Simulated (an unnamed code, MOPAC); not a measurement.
Complex: CH2O (SMILES C=O) (first 4 atoms) with GeH4 (SMILES [GeH4]); geometry from B3LYP-D3(BJ)/def2-TZVP, rigid monomers moved along the line of their centres of mass till O2···Ge5 is 3.74 Å.
(charge 0, multiplicity 1):
```xyz
9

C      0.3917    -0.2763    -0.1906
O      0.8273     0.5195     0.5945
H     -0.2521    -1.1179     0.1281
H      0.6116    -0.2092    -1.2728
Ge    -0.2531    -0.2522     4.0946
H     -0.8194    -1.2271     3.0486
H     -0.7397     1.1715     3.8017
H      1.2786    -0.3124     4.0911
H     -0.7708    -0.6868     5.4790
```

Interaction energies are E(AB) − E(A) − E(B) at the monomers' geometry in the complex; basis-set methods are counterpoise corrected.

Cores are frozen in the correlated methods. Filled d and f shells under p-block atoms count as core. CBS(a, b) extrapolates the correlation energy as X⁻³ and adds the Hartree–Fock energy of set b. The state reached by PM3 isn't checked.

Programs: the unnamed code with Gaussian orbitals; MOPAC for PM3 (differences of heats of formation). Values without a source in brackets are computed.

Question: What interaction energy does MP2/CBS(aug-cc-pVDZ, aug-cc-pVTZ) + ΔCCSD(T)/aug-cc-pVDZ give?

Answer: -60 meV

Question: Give the interaction energy at the level PBE0/def2-TZVPPD.

Answer: -33 meV

Question: Predict the interaction energy from PM3.

Answer: 54 meV
